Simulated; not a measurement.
Reactions of `NC[SiH2]O`.

Program: an electronic-structure code. Geometries: PBE0-D4/def2-TZVP. ΔE: electronic, gas phase. CCSD(T)/CBS adds triple-zeta CCSD(T) − MP2 to the extrapolated MP2 energy (def2 sets, frozen cores). This one scheme is used for every species. Elements past krypton have def2 core potentials. For Ge, In, Se outer-core shells are correlated without core-valence functions, which leaves a few kJ/mol of doubt a bond. Scalar relativity is left out up to krypton. One conformer a species, not always the lowest.

(1) Order these by ΔE at CCSD(T)/CBS, lowest first. (Estimate.)
A. `NC[SiH2]O` + `[OH][InH2]` → `NC[O][InH2]` + `O[SiH3]`
B. `NC[SiH2]O` + H₂Se → `NC[SeH]` + `O[SiH3]`
C. `NC[SiH2]O` + `[SiH3][O][Al]([SH])[SH]` → `NC[SiH2]S` + `[OH][Al]([SH])[O][SiH3]`
D. `NC[SiH2]O` + `B[SiH2][GeH3]` → `NC[SiH2][GeH3]` + `B[SiH2]O`
E. `NC[SiH2]O` + PH₃ → `NC[SiH2]P` + H₂O
F. `NC[SiH2]O` + `BO[SiH]([SiH3])Cl` → `O[SiH2][SiH]([SiH3])Cl` + `BOCN`
G. `NC[SiH2]O` + `N[Si](O)(F)F` → `O[SiH2]N[Si](O)(F)F` + CH₃NH₂

Largest T1 diagnostic: 0.017, for `[OH][InH2]`.

Results:

(1) G (-0.82 eV), C (+0.13 eV), D (+0.27 eV), B (+0.44 eV), A (+0.57 eV), E (+0.74 eV), F (+1.40 eV).

Wall-clock times of runs on species here: PBE0-D4/def2-TZVP vibrational analysis (14 runs), 0.8 s to 2.7 min each. They ran on 2 to 4 threads of various AMD EPYC and Arm Neoverse processors (where recorded). Some shared hosts; development build.
